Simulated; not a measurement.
Ds, configuration [Rn] 5f14 6d9 7s1 (a chosen configuration; the ground configuration is not known).

All-electron calculation, Dirac Kohn-Sham, PBEsol, spin-unpolarised, spherical densities, finite nucleus; open shells fill j = l - 1/2 first; Fermi nuclear charge, rms radius 6.05 fm (estimated from 0.836 A^(1/3) + 0.57 fm). Program: a radial shooting solver on a logarithmic mesh with Libxc functionals.

Energy parts (Ry):
part                        energy
total                  -90103.5027
kinetic                126002.2966
electron-nucleus      -247151.9976
Hartree                 32380.8628
exchange-correlation    -1334.6645

Orbitals (lengths in bohr, moments of r in powers of bohr):
orbital  occ.  eigenvalue (Ry)       <r^4>
1s1/2       2        -13386.72   7.027e-08
2s1/2       2        -2695.054   8.534e-06
2p1/2       2        -2624.909   4.484e-06
2p3/2       4        -1906.150  0.00001274
3s1/2       2        -717.6996   0.0003067
3p1/2       2        -683.2213   0.0002479
3p3/2       4        -510.2294   0.0005261
3d3/2       4        -455.7355   0.0003177
3d5/2       6        -425.4708   0.0003853
4s1/2       2        -202.2338    0.005788
4p1/2       2        -185.4135    0.005589
4p3/2       4        -136.5097     0.01070
4d3/2       4        -110.1758     0.01021
4d5/2       6        -102.1192     0.01196
4f5/2       6        -67.50547    0.009960
4f7/2       8        -65.15385     0.01072
5s1/2       2        -51.00279     0.08545
5p1/2       2        -43.55945     0.09391
5p3/2       4        -29.76641      0.1800
5d3/2       4        -18.89083      0.2444
5d5/2       6        -16.91748      0.2900
6s1/2       2         -8.59639       1.608
6p1/2       2         -6.00906       2.226
5f5/2       6         -4.24061      0.7252
5f7/2       8         -3.84669      0.8086
6p3/2       4         -3.32366       5.346
7s1/2       1         -0.58981       102.8
6d3/2       4         -0.53262       30.26
6d5/2       5         -0.35585       49.36

The highest occupied level is 6d5/2 at -4.842 eV. Summed over all electrons, <r^2> = 79.86 bohr^2, which gives a Langevin (diamagnetic) susceptibility term of -63.2 x 10^-6 cm^3/mol. The electron density at the nucleus is 2.913e+07 e/bohr^3. The density falls to 0.001 e/bohr^3 at r = 4.44 bohr.

The calculation behind this needed 0.2 s (wall time) on one thread (processor not recorded).
